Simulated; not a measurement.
Results of a calculation; reference values are marked as such.
Q: Coulomb parameter of the 5d shell of the osmium ion Os2+ in the model configuration [Xe] 4f14 5d5 6s1, as a second difference U = [E(n + 0.5) + E(n - 0.5) - 2 E(n)] / (0.5)^2 with all orbitals relaxed. "Bare": the charge of the atom changes with n. "Screened": the 6s shell takes up the change at fixed total charge, which measures U(5d,5d) + U(6s,6s) - 2 U(5d,6s). Level of theory: scalar-relativistic Kohn-Sham, PBE, spin-unpolarised, spherical densities, finite nucleus; Fermi nuclear charge, rms radius 5.4126 fm (a radial shooting solver on a logarithmic mesh with Libxc functionals). Estimate both.

A: U(bare) = 11.770 eV, U(screened by 6s) = 1.092 eV, against the Slater integral F0(5d,5d) = 14.915 eV with frozen orbitals.

Timing: 5 timed runs behind this needed 0.11 to 0.14 s of wall time each (median 0.12 s), on one thread (processor not recorded).
